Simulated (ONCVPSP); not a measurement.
## einsteinium (Es), ONCV: configuration errors across variants

```json
{"Element": "Es", "Generator": "ONCVPSP 4.0.1", "Type": "optimised norm-conserving Vanderbilt (ONCV)", "Functional": "PBEsol", "Relativity": "scalar-relativistic", "Frozen core": "[Xe] 4f14 5d10", "Valence charge": "21", "Reference configuration": "5f11 6s2 6p6 7s2", "Partial waves": "6s+7s: rc 2.05 bohr, ncon 4, nbas 7, qcut 4.5 1/bohr, 2 projectors; 6p: rc 1.55 bohr, ncon 4, nbas 7, qcut 5.2 1/bohr, 2 projectors, debl 2 Ha; d scattering state at 0.04 Ha: rc 1.95 bohr, ncon 3, nbas 7, qcut 5.5 1/bohr, 2 projectors, debl 1 Ha; 5f: rc 1.45 bohr, ncon 3, nbas 8, qcut 13 1/bohr, 1 projector", "Local potential": "polynomial inside 1.35 bohr (lpopt 5, dvloc0 6 Ha)", "Core correction": "Teter function, fcfact 3.75, rcfact 1.45"}
```

In the d channel the program set the typed energies aside and used 0.050, 1.050 Ha.

All-electron excitation energies from the reference (eV): (1) 5f11 6s2 6p6 7s1 6.685; (2) 5f11 6s2 6p6 7s0 19.074; (3) 5f10 6s2 6p6 7s0 45.448; (4) 5f11 6s2 6p6 7s0 7p1 11.104.

1 further variants failed, have other tests or too few solved ones, and are left out.

Errors AE − PS in meV (a dash: test not solved or not reliable):

```tsv
change	(1)	(2)	(3)	(4)	bound ghosts	GHOST(+) flags above zero
base	-5.0	-13	-17	-8.7	none	s, p
p: qcut 4.3	-5.0	-13	-12	-8.7	none	s, p
p: qcut 5.1	-5.0	-13	-17	-8.7	none	s, p
p: qcut 5.7	-5.0	-13	-20	-8.8	none	s, p
p: qcut 6.8	-5.0	-13	-24	-8.8	none	s, p
```

Give the same row for: p: qcut 3.3.

-5.0, -13, -10, -8.7; bound ghosts: none; GHOST(+) flags above zero: s.

Timing: 6 timed runs behind this took 5.2 to 5.5 s of wall time each (median 5.4 s), on one thread (processor not recorded).
